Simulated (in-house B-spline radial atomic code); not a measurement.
Orbital energies and mean radii along the 24-electron series, configuration 1s2 2s2 2p6 3s2 3p6 3d3/2(4) 3d5/2(2). The effective charge is n√(-2ε), a non-relativistic measure. Computed with a B-spline radial code for spherical atoms: Dirac-Hartree-Fock, jj configuration that fills j = l - 1/2 first, finite nuclei.

```
  ion    Z  energy of 3p3/2 (Eh)  mean radius of 3p3/2 (bohr)  energy of 2p3/2 (Eh)  mean radius of 2p3/2 (bohr)  effective charge of 3p3/2
 U68+   92                  -321                       0.1491               -814.16                     0.055604                     76.013
Np69+   93               -329.87                      0.14712               -834.93                     0.054922                     77.057
Pu70+   94                     ?                            ?                     ?                            ?                          ?
Am71+   95                     ?                            ?                     ?                            ?                          ?
Cm72+   96               -357.27                      0.14147                -898.9                     0.052961                     80.193
Bk73+   97               -366.67                      0.13967               -920.78                     0.052334                      81.24
Cf74+   98               -376.19                      0.13791               -942.93                     0.051721                     82.289
Es75+   99               -385.85                      0.13619               -965.37                      0.05112                     83.338
Fm76+  100                     ?                            ?                     ?                            ?                          ?
Md77+  101               -405.56                      0.13286              -1011.08                     0.049954                     85.441
```

(1) Fill in the row of Pu70+.

(2) Fill in the row of Am71+.

(3) Fill in the row of Fm76+.

(4) How does the screening of 3p3/2 change?

Answers

(1) energy of 3p3/2 (Eh): -338.88; mean radius of 3p3/2 (bohr): 0.14519; energy of 2p3/2 (Eh): -855.97; mean radius of 2p3/2 (bohr): 0.054254; effective charge of 3p3/2: 78.101.

(2) energy of 3p3/2 (Eh): -348.01; mean radius of 3p3/2 (bohr): 0.14331; energy of 2p3/2 (Eh): -877.3; mean radius of 2p3/2 (bohr): 0.0536; effective charge of 3p3/2: 79.146.

(3) energy of 3p3/2 (Eh): -395.64; mean radius of 3p3/2 (bohr): 0.13451; energy of 2p3/2 (Eh): -988.08; mean radius of 2p3/2 (bohr): 0.050531; effective charge of 3p3/2: 84.389.

(4) Z less the effective charge goes from 15.99 at Z = 92 to 15.56 at Z = 101; as the effective charge is taken from the energy by the non-relativistic formula, relativistic binding enters this too.

Time and hardware: 10 timed runs behind this took 0.23 to 0.38 s of wall time each (median 0.37 s), on one thread (processor not recorded).
